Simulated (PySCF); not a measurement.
C₃H₅BrOSi.
Z-matrix (Å and degrees, PBE0-D3(BJ)/def2-SVP geometry), rows numbered from 1:
```
Br
C   1  1.9260
C   2  1.4874  1  113.39
C   3  1.3532  2  134.72  1     0.45
Si  4  1.8360  3   84.11  2  -179.89
O   3  1.3779  2  114.19  1  -179.60
H   2  1.0994  1  108.03  3   121.71
H   2  1.0994  1  108.10  3  -121.70
H   4  1.0858  3  128.38  2    -0.01
H   5  1.4886  4  120.54  3   107.74
H   5  1.4884  4  120.62  3  -108.29
```

Jobs on this species (11 atoms, 80 electrons) with PySCF (density fitting). Hardware of each: Arm Neoverse V2, one thread, shared host. Times come from a shared host and carry two figures at best. Peak memory is the resident size of the whole Python process, interpreter and libraries included.

```csv
level and settings,work,basis functions,SCF cycles,wall time,peak memory
PBE0/6-31G*,"shieldings, ring-centre shieldings, charges and field gradients",116,?,?,?
wB97X-D/def2-SVPD,"10 singlets by full TDDFT, 4 Tamm–Dancoff triplets, polarisability, ΔSCF ions",188,?,?,?
PBE0/def2-SVPD,"10 singlets by full TDDFT, 4 Tamm–Dancoff triplets, polarisability, ΔSCF ions",188,12,2.2 min,0.93 GiB
LDA/def2-SVPD,"10 singlets by full TDDFT, 4 Tamm–Dancoff triplets, polarisability, ΔSCF ions",188,14,1.7 min,0.68 GiB
BHandHLYP/pcSseg-1,"shieldings, ring-centre shieldings",158,12,15 s,1.0 GiB
CAM-B3LYP/pcSseg-1,"shieldings, ring-centre shieldings",158,12,22 s,0.92 GiB
PBE0/6-31G,"shieldings, ring-centre shieldings, charges and field gradients",86,12,8.6 s,0.51 GiB
PBE0/cc-pVTZ,"shieldings, ring-centre shieldings, charges and field gradients",267,12,43 s,1.0 GiB
mPW1PW91/pcSseg-1,"shieldings, ring-centre shieldings",158,13,16 s,0.85 GiB
```

Task: Fill in the missing figures.

Result: 
- PBE0/6-31G*; shieldings, ring-centre shieldings, charges and field gradients: 12 s, 0.66 GiB, 12 SCF cycles
- wB97X-D/def2-SVPD; 10 singlets by full TDDFT, 4 Tamm–Dancoff triplets, polarisability, ΔSCF ions: 96 s, 0.94 GiB, 13 SCF cycles

Task: What do all jobs in the table cost together?

Result: About 7.4 min; the longest takes about 30 % of that, and about 15 times as long as the shortest.
